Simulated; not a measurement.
Results of a calculation; reference values are marked as such.
Es2+, 97 electrons, occupied as [Rn] 5f11 (the NIST ground configuration).

Code: a radial shooting solver on a logarithmic mesh with Libxc functionals. Model: Dirac Kohn-Sham, PBEsol, spin-unpolarised, spherical densities, finite nucleus; open shells are shared between the two j in proportion to 2j + 1; Fermi nuclear charge, rms radius 5.85 fm (estimated from 0.836 A^(1/3) + 0.57 fm).

Energy parts (Ry):
| part | energy |
|---|---|
| total | -67921.8428 |
| kinetic | 86790.5070 |
| electron-nucleus | -178608.1984 |
| Hartree | 24979.1458 |
| exchange-correlation | -1083.2971 |

Orbitals (lengths in bohr, moments of r in powers of bohr):
| orbital | occ. | eigenvalue (Ry) | <r^4> | <r^2> | <r> | small-component weight |
|---|---|---|---|---|---|---|
| 1s1/2 | 2 | -10183.87 | 1.316e-07 | 0.0002117 | 0.01221 | 1.51e-01 |
| 2s1/2 | 2 | -1957.938 | 0.00001714 | 0.003077 | 0.05033 | 3.62e-02 |
| 2p1/2 | 2 | -1895.879 | 9.528e-06 | 0.002078 | 0.04025 | 3.65e-02 |
| 2p3/2 | 4 | -1488.245 | 0.00002060 | 0.003234 | 0.05149 | 2.98e-02 |
| 3s1/2 | 2 | -506.2668 | 0.0006086 | 0.01997 | 0.1315 | 1.26e-02 |
| 3p1/2 | 2 | -477.2308 | 0.0005071 | 0.01777 | 0.1229 | 1.26e-02 |
| 3p3/2 | 4 | -381.5202 | 0.0008871 | 0.02380 | 0.1430 | 1.06e-02 |
| 3d3/2 | 4 | -335.5858 | 0.0005503 | 0.01768 | 0.1227 | 1.05e-02 |
| 3d5/2 | 6 | -317.0446 | 0.0006423 | 0.01927 | 0.1285 | 1.00e-02 |
| 4s1/2 | 2 | -134.9777 | 0.01191 | 0.09123 | 0.2840 | 4.70e-03 |
| 4p1/2 | 2 | -121.4608 | 0.01186 | 0.09000 | 0.2809 | 4.60e-03 |
| 4p3/2 | 4 | -95.59242 | 0.01950 | 0.1159 | 0.3194 | 3.84e-03 |
| 4d3/2 | 4 | -74.16309 | 0.01958 | 0.1131 | 0.3133 | 3.63e-03 |
| 4d5/2 | 6 | -69.54352 | 0.02233 | 0.1210 | 0.3244 | 3.45e-03 |
| 4f5/2 | 6 | -41.29634 | 0.02107 | 0.1101 | 0.3076 | 3.11e-03 |
| 4f7/2 | 8 | -40.02146 | 0.02242 | 0.1137 | 0.3129 | 3.04e-03 |
| 5s1/2 | 2 | -31.63852 | 0.1961 | 0.3746 | 0.5786 | 1.62e-03 |
| 5p1/2 | 2 | -26.07507 | 0.2269 | 0.3996 | 0.5962 | 1.52e-03 |
| 5p3/2 | 4 | -19.42360 | 0.3788 | 0.5155 | 0.6775 | 1.23e-03 |
| 5d3/2 | 4 | -11.26277 | 0.5914 | 0.6270 | 0.7428 | 1.02e-03 |
| 5d5/2 | 6 | -10.27699 | 0.6884 | 0.6754 | 0.7709 | 9.53e-04 |
| 6s1/2 | 2 | -5.30635 | 4.866 | 1.834 | 1.281 | 3.88e-04 |
| 6p1/2 | 2 | -3.66276 | 7.886 | 2.293 | 1.427 | 3.09e-04 |
| 6p3/2 | 4 | -2.64335 | 16.00 | 3.247 | 1.697 | 2.15e-04 |
| 5f5/2 | 4.71429 | -1.46040 | 5.472 | 1.564 | 1.126 | 4.92e-04 |
| 5f7/2 | 6.28571 | -1.32838 | 6.627 | 1.696 | 1.168 | 4.64e-04 |

The highest occupied level is 5f7/2 at -18.074 eV. Summed over all electrons, <r^2> = 53.41 bohr^2, which gives a Langevin (diamagnetic) susceptibility term of -42.3 x 10^-6 cm^3/mol. For comparison, the ionisation energy in NIST's Atomic Spectra Database is 22.7 eV (semi-empirical). In exact Kohn-Sham theory the highest level is minus the ionisation energy, but local and semilocal functionals leave it too shallow, through self-interaction and a potential that decays too fast; potentials with the right tail come closer. The density falls to 0.001 e/bohr^3 at r = 3.55 bohr. The electron density at the nucleus is 1.119e+07 e/bohr^3.

Beside tabulated values, note that spin-unpolarised runs miss the spin-polarisation part of the exchange energy of open shells.

The run behind this took 0.26 s of wall time on one thread (processor not recorded).
